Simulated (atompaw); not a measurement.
## boron (B) PAW (atompaw): all-electron and pseudo phase curves

```json
{
  "Element": "boron",
  "Generator": "atompaw 4.2.0.5",
  "Type": "PAW",
  "Functional": "LDA (PW92)",
  "Relativity": "scalar-relativistic",
  "Frozen core": "[He]",
  "Valence charge": "3",
  "Reference configuration": "2s2 2p0.75 (charge +0.25)",
  "Partial waves": "2s (bound); 2s channel at -0.5 Ry; 2p (bound); 2p channel at 0.75 Ry",
  "Local potential": "ultrasoft scheme with l = 2 at -0.5 Ry, radius 2.30 bohr",
  "Core correction": "smooth core density matched at 2.45 bohr",
  "Augmentation charge": "gaussian compensation charge, radius 2.50 bohr; PAW radius 3.00 bohr; waves and projectors: bloechl"
}
```

The phase is arctan(r·u′/u) with u = r·R(r), unwrapped; energies in Ry, scanned from -3 to 5 Ry. A pole is an energy at which the radial function vanishes at the test radius. The pseudo phase is shifted by a multiple of π to meet the all-electron one at the reference energy, and phase errors are pseudo minus all-electron; the curves can meet again beyond the range given. Levels narrower than the energy grid can be missing from the lists of poles.

```csv
channel,radius (bohr),reference energy (Ry),"poles, all-electron","poles, pseudo",unbroken range about the reference energy with phases within 0.05 rad,phase error 1 Ry above the reference energy (rad)
s,3.02,-0.85,"-0.56, 3.55","-0.56, 3.24",below 1.2,-0.000
p,3.02,-0.43,"-0.10, 3.33","-0.10, 3.45",below 4.6,+0.000
```

Phases in the s channel:

```tsv
E (Ry)	all-electron	pseudo
-3.00	1.352	1.352
-2.52	1.323	1.323
-2.04	1.273	1.273
-1.56	1.162	1.162
-1.08	0.416	0.416
-0.60	-1.540	-1.540
-0.12	-1.759	-1.759
0.36	-1.921	-1.922
0.84	-2.250	-2.259
1.32	-3.392	-3.456
1.80	-4.271	-4.307
2.28	-4.512	-4.538
2.76	-4.617	-4.643
3.24	-4.680	-4.712
3.72	-4.728	-4.773
4.20	-4.771	-4.848
4.68	-4.816	-4.991
```

Cost: the atompaw run behind this took 0.47 s on one thread (processor not recorded).
